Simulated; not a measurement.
Born–Oppenheimer molecular dynamics of ClF2H5Sn (9 atoms, charge 0, multiplicity 1). It starts at the highest image of a converged band, a first-order saddle point between two minima.

The calculation used RKS revPBE-D4/def2-SVP.

```yaml
ensemble: NVE (velocity Verlet)
time_step: 0.5 fs
steps_asked: 200
starting_velocities_drawn_for: 300 K
seed: 9801
```

Frames 5 fs apart, positions in Å, forces in eV/Å.

Velocities at 30 fs (Å/ps):

```
Sn 1.29 -0.64 0.76
Cl -3.61 -3.49 -1.27
H -2.45 0.80 20.65
H -17.86 3.25 -9.10
H 11.69 7.16 2.77
H -5.21 9.77 5.12
F 0.98 5.27 -3.28
H -5.43 11.53 1.41
F -1.31 3.54 -0.18
```

```xyz
9
Properties=species:S:1:pos:R:3:forces:R:3 time_fs=30 energy_less_start_eV=0.082 T=209
Sn -1.069 -0.822 -0.045 0.17 0.06 0.50
Cl 1.519 -0.957 0.649 -0.45 -0.23 -0.17
H -0.689 -2.429 -0.490 -0.21 -0.20 -0.21
H -1.527 -0.507 1.579 0.04 -0.05 0.19
H -2.330 -0.056 -0.951 0.02 -0.21 -0.30
H 0.551 1.581 -0.515 -0.15 -0.22 0.08
F -0.350 1.271 -0.873 0.50 0.14 0.08
H 1.838 0.754 0.475 0.08 -1.14 0.28
F 1.741 1.683 0.202 0.00 1.86 -0.44
9
Properties=species:S:1:pos:R:3:forces:R:3 time_fs=35 energy_less_start_eV=0.052 T=242
Sn -1.062 -0.825 -0.041 0.00 0.07 0.55
Cl 1.499 -0.974 0.642 -0.36 0.06 -0.16
H -0.726 -2.459 -0.415 -0.19 -0.21 -0.22
H -1.609 -0.497 1.561 0.15 -0.04 0.15
H -2.275 -0.043 -0.981 -0.04 -0.21 -0.39
H 0.521 1.607 -0.481 0.35 -0.03 0.11
F -0.342 1.298 -0.889 0.08 -0.07 0.06
H 1.817 0.716 0.501 -0.10 0.64 -0.32
F 1.735 1.710 0.200 0.11 -0.20 0.24
9
Properties=species:S:1:pos:R:3:forces:R:3 time_fs=40 energy_less_start_eV=-0.014 T=316
Sn -1.055 -0.828 -0.036 -0.26 -0.35 0.35
Cl 1.477 -0.992 0.634 -0.39 0.28 -0.21
H -0.809 -2.529 -0.391 -0.20 0.26 -0.05
H -1.653 -0.496 1.573 0.24 -0.02 -0.15
H -2.223 -0.082 -1.096 0.16 -0.27 -0.13
H 0.536 1.617 -0.440 -0.35 -0.05 -0.41
F -0.332 1.325 -0.903 0.60 0.01 0.49
H 1.782 0.762 0.475 0.09 0.14 -0.10
F 1.730 1.738 0.199 0.10 0.01 0.22
9
Properties=species:S:1:pos:R:3:forces:R:3 time_fs=45 energy_less_start_eV=-0.076 T=384
Sn -1.049 -0.832 -0.030 -0.29 -0.67 -0.04
Cl 1.452 -1.008 0.625 -0.45 0.31 -0.30
H -0.936 -2.548 -0.381 -0.05 0.18 0.06
H -1.646 -0.498 1.558 0.10 0.12 -0.03
H -2.135 -0.180 -1.243 0.25 -0.11 0.09
H 0.508 1.627 -0.473 0.56 0.39 0.09
F -0.317 1.351 -0.913 -0.58 -0.30 -0.15
H 1.770 0.817 0.432 0.22 -0.46 0.16
F 1.726 1.768 0.200 0.23 0.53 0.12
9
Properties=species:S:1:pos:R:3:forces:R:3 time_fs=50 energy_less_start_eV=-0.100 T=411
Sn -1.044 -0.837 -0.024 -0.19 -0.48 -0.34
Cl 1.425 -1.022 0.613 -0.23 0.42 -0.31
H -1.074 -2.532 -0.358 0.13 -0.27 0.16
H -1.616 -0.472 1.539 -0.06 0.26 0.17
H -1.993 -0.304 -1.373 0.11 0.18 0.05
H 0.556 1.705 -0.511 -0.45 -0.17 -0.21
F -0.305 1.375 -0.922 0.34 0.10 0.26
H 1.800 0.806 0.415 -0.08 0.67 -0.13
F 1.725 1.802 0.204 0.44 -0.71 0.36
9
Properties=species:S:1:pos:R:3:forces:R:3 time_fs=55 energy_less_start_eV=-0.130 T=444
Sn -1.038 -0.843 -0.018 -0.15 -0.86 -0.11
Cl 1.395 -1.032 0.600 -0.19 0.30 -0.33
H -1.185 -2.566 -0.295 0.12 -0.07 0.32
H -1.596 -0.388 1.547 -0.06 0.21 -0.17
H -1.822 -0.387 -1.490 0.07 0.29 0.07
H 0.541 1.760 -0.578 0.05 -0.03 0.14
F -0.292 1.399 -0.930 -0.33 0.06 -0.19
H 1.820 0.891 0.383 0.02 -0.78 0.19
F 1.730 1.831 0.211 0.47 0.86 0.08
9
Properties=species:S:1:pos:R:3:forces:R:3 time_fs=60 energy_less_start_eV=-0.198 T=519
Sn -1.034 -0.851 -0.013 -0.37 -0.92 -0.18
Cl 1.365 -1.041 0.584 0.09 0.30 -0.26
H -1.267 -2.611 -0.161 0.09 0.33 0.31
H -1.592 -0.254 1.520 -0.05 0.11 -0.36
H -1.633 -0.406 -1.586 0.08 0.09 0.26
H 0.550 1.817 -0.611 -0.19 -0.21 0.12
F -0.283 1.423 -0.940 -0.03 0.30 -0.12
H 1.833 0.888 0.378 -0.20 0.55 -0.05
F 1.741 1.865 0.220 0.57 -0.54 0.27
9
Properties=species:S:1:pos:R:3:forces:R:3 time_fs=65 energy_less_start_eV=-0.313 T=646
Sn -1.030 -0.861 -0.009 -0.33 -0.65 -0.20
Cl 1.335 -1.048 0.566 0.33 0.24 -0.15
H -1.329 -2.592 0.046 -0.02 0.16 0.15
H -1.601 -0.090 1.417 -0.13 0.14 -0.13
H -1.427 -0.404 -1.625 -0.05 -0.14 0.15
H 0.546 1.840 -0.605 -0.23 -0.12 0.03
F -0.276 1.450 -0.953 0.06 0.43 -0.08
H 1.810 0.947 0.372 -0.01 -0.44 0.13
F 1.758 1.896 0.232 0.39 0.37 0.10
9
Properties=species:S:1:pos:R:3:forces:R:3 time_fs=70 energy_less_start_eV=-0.370 T=709
Sn -1.026 -0.871 -0.004 -0.51 -0.14 0.11
Cl 1.307 -1.053 0.547 0.67 0.24 0.02
H -1.397 -2.536 0.289 -0.11 -0.10 0.02
H -1.637 0.105 1.277 -0.07 0.02 -0.11
H -1.234 -0.434 -1.635 -0.18 -0.28 -0.16
H 0.530 1.853 -0.569 -0.11 0.03 -0.04
F -0.271 1.482 -0.967 0.03 0.43 -0.05
H 1.781 0.961 0.388 0.07 0.30 0.02
F 1.781 1.929 0.246 0.22 -0.51 0.20
9
Properties=species:S:1:pos:R:3:forces:R:3 time_fs=75 energy_less_start_eV=-0.366 T=704
Sn -1.024 -0.882 0.001 -0.97 0.09 0.22
Cl 1.284 -1.057 0.529 0.96 0.20 0.21
H -1.488 -2.490 0.533 -0.03 0.20 -0.19
H -1.687 0.301 1.109 0.10 -0.29 -0.23
H -1.080 -0.530 -1.672 -0.22 -0.38 -0.04
H 0.513 1.885 -0.538 -0.23 -0.01 -0.21
F -0.267 1.519 -0.983 0.18 0.44 0.05
H 1.769 1.007 0.415 0.14 -0.13 0.06
F 1.807 1.957 0.262 0.08 -0.12 0.14
9
Properties=species:S:1:pos:R:3:forces:R:3 time_fs=80 energy_less_start_eV=-0.350 T=687
Sn -1.024 -0.894 0.005 -1.21 0.14 -0.18
Cl 1.268 -1.059 0.512 1.20 0.17 0.38
H -1.586 -2.402 0.732 0.07 0.25 -0.32
H -1.718 0.435 0.893 0.09 -0.27 -0.05
H -0.980 -0.714 -1.718 -0.26 -0.34 0.23
H 0.487 1.934 -0.523 -0.12 -0.06 -0.21
F -0.263 1.560 -0.999 0.13 0.34 0.00
H 1.787 1.037 0.454 0.11 -0.01 -0.03
F 1.833 1.983 0.280 -0.01 -0.23 0.16
9
Properties=species:S:1:pos:R:3:forces:R:3 time_fs=85 energy_less_start_eV=-0.343 T=678
Sn -1.026 -0.904 0.010 -1.13 0.17 -0.56
Cl 1.259 -1.060 0.497 1.31 0.17 0.48
H -1.670 -2.264 0.862 0.02 -0.16 -0.11
H -1.729 0.511 0.666 -0.02 0.01 0.17
H -0.942 -0.976 -1.715 -0.26 -0.17 0.17
H 0.472 1.985 -0.535 0.13 -0.04 -0.04
F -0.259 1.604 -1.017 -0.04 0.21 -0.18
H 1.830 1.064 0.486 0.03 0.06 -0.09
F 1.860 2.006 0.300 -0.04 -0.25 0.15
```

Of the whole run (100 fs, mean temperature of the second half 599 K): The conserved energy stayed within 0.069 meV per atom of its start (net change 0.0068 meV per atom), so the integration is sound. The kinetic energy rose, since the run started high on the potential surface and went downhill. It ends in pieces (ClH3Sn + FH + FH), so much of that is their flight and rotation, not heat. A run of 0.1 ps of so small a system gives no equilibrium averages. The orbitals stay closed-shell, which can raise the energy where a bond breaks towards radicals; this wasn't checked here.

Run time: 5.3 min on 2 threads of Arm Neoverse V1, on a shared host, peak memory 0.14 GiB.
